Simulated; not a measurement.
Problem. Species: Md4+. Configuration: [Hg] 5f11 6p5 7p1 (not the ground configuration). All-electron calculation, Dirac Kohn-Sham, LDA (Slater exchange, Perdew-Wang correlation), spin-unpolarised, spherical densities, finite nucleus; open shells fill j = l - 1/2 first; Fermi nuclear charge, rms radius 5.89 fm (estimated from 0.836 A^(1/3) + 0.57 fm). Program: a radial shooting solver on a logarithmic mesh with Libxc functionals. Some entries of the table are withheld. Estimate them.

| orbital | occ. | eigenvalue (hartree) | <1/r> (bohr^-1) |
|---|---|---|---|
| 1s1/2 | 2 | -5354.934 | (1) |
| 2s1/2 | 2 | -1039.161 | 37.86 |
| 2p1/2 | 2 | -1007.382 | 37.97 |
| 2p3/2 | 4 | -781.3098 | 25.41 |
| 3s1/2 | 2 | -271.2922 | 13.60 |
| 3p1/2 | 2 | -256.3097 | 13.54 |
| 3p3/2 | 4 | -202.9682 | 10.20 |
| 3d3/2 | 4 | -179.2665 | 10.11 |
| 3d5/2 | 6 | -169.0899 | 9.508 |
| 4s1/2 | 2 | -74.08745 | 5.837 |
| 4p1/2 | 2 | -67.05744 | 5.738 |
| 4p3/2 | 4 | -52.50166 | 4.590 |
| 4d3/2 | 4 | -41.37112 | 4.420 |
| 4d5/2 | 6 | -38.80126 | 4.207 |
| 4f5/2 | 6 | -24.11925 | 3.973 |
| 4f7/2 | 8 | -23.40079 | 3.894 |
| 5s1/2 | 2 | -18.62069 | 2.663 |
| 5p1/2 | 2 | -15.68074 | 2.554 |
| 5p3/2 | 4 | -11.84611 | 2.111 |
| 5d3/2 | 4 | (2) | 1.895 |
| 5d5/2 | 6 | (3) | 1.808 |
| 6s1/2 | 2 | (4) | 1.132 |
| 6p1/2 | 2 | -3.22014 | 1.024 |
| 6p3/2 | 3 | -2.54430 | 0.8469 |
| 5f5/2 | 6 | -2.17912 | 1.342 |
| 5f7/2 | 5 | -2.08993 | 1.307 |
| 6d3/2 | 0 | -1.47842 | (5) |
| 6d5/2 | 0 | -1.41656 | (6) |
| 7s1/2 | 0 | -1.37846 | 0.4902 |
| 7p1/2 | 1 | -1.12990 | 0.4355 |
| 7p3/2 | 0 | -0.99072 | 0.3853 |

Solution. 
(1) 1s1/2 <1/r> (bohr^-1): 146.2
(2) 5d3/2 eigenvalue (hartree): -7.53086
(3) 5d5/2 eigenvalue (hartree): -6.96280
(4) 6s1/2 eigenvalue (hartree): -4.14408
(5) 6d3/2 <1/r> (bohr^-1): 0.6404
(6) 6d5/2 <1/r> (bohr^-1): 0.6129

Time and hardware: the calculation behind this took 0.28 s on one thread (processor not recorded).
